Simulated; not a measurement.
Species: the tennessine ion Ts0.4+. Configuration: [Rn] 5f14 6d10 7s2 7p(up 3, down 1.6) (fractional occupations, a model configuration).

All-electron calculation, scalar-relativistic Kohn-Sham, BLYP, spin-polarised, spherical densities, finite nucleus; Fermi nuclear charge, rms radius 6.13 fm (estimated from 0.836 A^(1/3) + 0.57 fm). Program: a radial shooting solver on a logarithmic mesh with Libxc functionals.

Energy parts (hartree):
total: -52890.3707
kinetic: 73100.2634
electron-nucleus: -143697.1156
Hartree: 18451.6140
exchange-correlation: -745.1325

Orbitals (lengths in bohr, moments of r in powers of bohr; <r^-3> diverges for s and p1/2):
orbital,occ.,eigenvalue (hartree),<r>,<1/r>,<r^-3>
1s up,1,-7985.410,0.008966,211.7,-
1s down,1,-7985.410,0.008966,211.7,-
2s up,1,-1664.030,0.03774,49.91,-
2s down,1,-1664.030,0.03774,49.91,-
2p up,3,-1206.408,0.03920,33.38,144500
2p down,3,-1206.408,0.03920,33.38,144500
3s up,1,-451.3404,0.09922,17.51,-
3s down,1,-451.3400,0.09922,17.51,-
3p up,3,-330.0573,0.1105,13.09,38810
3p down,3,-330.0569,0.1105,13.09,38810
3d up,5,-263.3279,0.1026,11.66,3164
3d down,5,-263.3276,0.1026,11.66,3164
4s up,1,-132.3435,0.2115,7.610,-
4s down,1,-132.3430,0.2115,7.610,-
4p up,3,-93.19162,0.2416,5.985,11490
4p down,3,-93.19113,0.2416,5.985,11490
4d up,5,-67.86705,0.2499,5.322,888.9
4d down,5,-67.86654,0.2499,5.322,888.9
4f up,7,-45.26114,0.2361,4.944,208.6
4f down,7,-45.26066,0.2361,4.944,208.6
5s up,1,-36.31105,0.4141,3.623,-
5s down,1,-36.31014,0.4141,3.623,-
5p up,3,-23.11853,0.4853,2.892,3402
5p down,3,-23.11771,0.4853,2.892,3402
5d up,5,-13.72451,0.5439,2.477,236.4
5d down,5,-13.72351,0.5439,2.478,236.4
5f up,7,-5.25609,0.6252,2.067,43.11
5f down,7,-5.25474,0.6251,2.067,43.11
6s up,1,-7.68401,0.8214,1.695,-
6s down,1,-7.68176,0.8214,1.695,-
6p up,3,-3.89718,1.024,1.298,770.9
6p down,3,-3.89509,1.024,1.298,771.0
6d up,5,-1.25593,1.351,0.9606,37.23
6d down,5,-1.25008,1.346,0.9635,37.46
7s up,1,-1.01818,1.868,0.6935,-
7s down,1,-1.00095,1.859,0.6976,-
7p up,3,-0.33414,2.779,0.4524,83.08
7p down,1.6,-0.31044,2.807,0.4494,82.28

The highest occupied level is 7p down at -8.447 eV. The spin density at the nucleus is -79.34 e/bohr^3 (1s -3.60, 2s 1.74, 3s 1.15, 4s 0.32, 5s 0.84, 6s -0.17, 7s -79.63).

The run behind this took 0.47 s of wall time on one thread (processor not recorded).
